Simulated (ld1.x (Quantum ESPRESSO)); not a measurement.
## Cutoff test, ruthenium (Ru), TM

ld1.x (Quantum ESPRESSO) 7.5 input, shortened:

```
&input
   title='Ru', zed=44., rel=1, dft='PZ', iswitch=3,
   config='[Kr] 4d7 5s0 5p1'
 /
 &inputp
   pseudotype=2, tm=.true., lloc=2,
   nlcc=.true., new_core_ps=.true.
 /
3
5S  1  0   0.00   0.00  2.45  2.45  0.0
4P  2  1   6.00   0.00  1.70  1.70  0.0
4D  3  2   7.00   0.00  1.65  1.65  0.0
 &test
   configts(1)='4p6 4d7 5s0 5p1'
 /
```

Occupied shells without a wave of their own: 5p. They enter only through the test configuration that unscreens the potential, and ld1.x also counts them in the model core charge.

The pseudo-atom Hamiltonian at the reference potential is diagonalised in spherical Bessel functions j_l(qr) that vanish at 20 bohr, with q² up to the cutoff. All-electron valence levels (Ry): 5s -0.4116, 4p -3.5372, 5p -0.1387, 4d -0.5093.

Problem. How do the lowest levels (Ry) of each channel move with the cutoff, and are there ghosts?

Solution.

```tsv
cutoff (Ry)	s #1	s #2	s #3	p #1	p #2	p #3	d #1	f #1	f #2	Σ f·Δε (mRy)
8	-3.4174	-0.4077	-0.0292	-2.4528	-0.0886	0.0376	-0.0233	0.0855	0.2013	9960.3
12	-5.5775	-0.4100	-0.0293	-3.0951	-0.1143	0.0285	-0.1119	0.0855	0.2013	5460.6
21	-7.1921	-0.4115	-0.0293	-3.5033	-0.1368	0.0223	-0.3411	0.0855	0.2013	1384.3
30	-7.4413	-0.4115	-0.0294	-3.5359	-0.1400	0.0215	-0.4494	0.0855	0.2013	427.7
40	-7.4946	-0.4116	-0.0294	-3.5363	-0.1402	0.0214	-0.4992	0.0855	0.2013	76.4
50	-7.4981	-0.4116	-0.0294	-3.5369	-0.1402	0.0214	-0.5081	0.0855	0.2013	10.3
70	-7.4988	-0.4116	-0.0294	-3.5372	-0.1402	0.0214	-0.5093	0.0855	0.2013	0.6
90	-7.4995	-0.4116	-0.0294	-3.5372	-0.1402	0.0214	-0.5093	0.0855	0.2013	0.3
400	-7.4996	-0.4116	-0.0294	-3.5372	-0.1402	0.0214	-0.5093	0.0855	0.2013	0.0
```

Result: ghost state, extra bound levels that the all-electron valence spectrum of the same l lacks: s at -102.0 eV (a true bound ghost makes a file unfit for plane-wave use); 10 mRy is reached at 55 Ry and 1 mRy at 70 Ry.

Note: ghost state, extra bound levels that the all-electron valence spectrum of the same l lacks: s at -102.0 eV. A true bound ghost makes a file unfit for plane-wave use. ld1.x takes every shell without a wave as core, so the model core holds the 5p electrons as well and exchange and correlation see them twice. This cancels in the reference configuration, but the file is broken for other ones, and its errors say nothing about a proper core correction. Its largest configuration-test error is -562 meV.

Cost: the run behind this took 3.3 s of wall time on one thread (processor not recorded).
